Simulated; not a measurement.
Initial-state core-level shifts of the einsteinium ion Es+ when its valence configuration changes from [Rn] 5f11 7s1. All-electron calculation, scalar-relativistic Kohn-Sham, BLYP, spin-polarised, spherical densities, point nucleus; open shells are filled with parallel spins first (spin-orbit coupling, left out, can overturn this in heavy ions). Program: a radial shooting solver on a logarithmic mesh with Libxc functionals. Shifts are changes of the shell-averaged eigenvalues in eV (positive: less bound).

5f10.5 7s1.5: 3s -3.379; 3d -3.376; 4s -3.367; 5s -3.342
5f10.5 7s1 7p0.5: 3s -4.177; 3d -4.174; 4s -4.166; 5s -4.142
5f10 6d1 7s1: 3s -5.611; 3d -5.599; 4s -5.580; 5s -5.502
5f11 6d1: 3s +0.842; 3d +0.846; 4s +0.843; 5s +0.856
5f9 7s1 7p2: 3s -17.878; 3d -17.864; 4s -17.780; 5s -17.559
5f10.5 6d1 7p0.5: 3s -3.079; 3d -3.071; 4s -3.070; 5s -3.034
5f10 7s2: 3s -7.002; 3d -6.996; 4s -6.969; 5s -6.902
5f9 6d2 7s1: 3s -11.550; 3d -11.522; 4s -11.460; 5s -11.237
5f11.5 7s0.5: 3s +3.022; 3d +3.020; 4s +3.017; 5s +3.008

Cost: 10 timed runs behind this needed 0.49 to 0.83 s of wall time each (median 0.54 s), on one thread (processor not recorded).
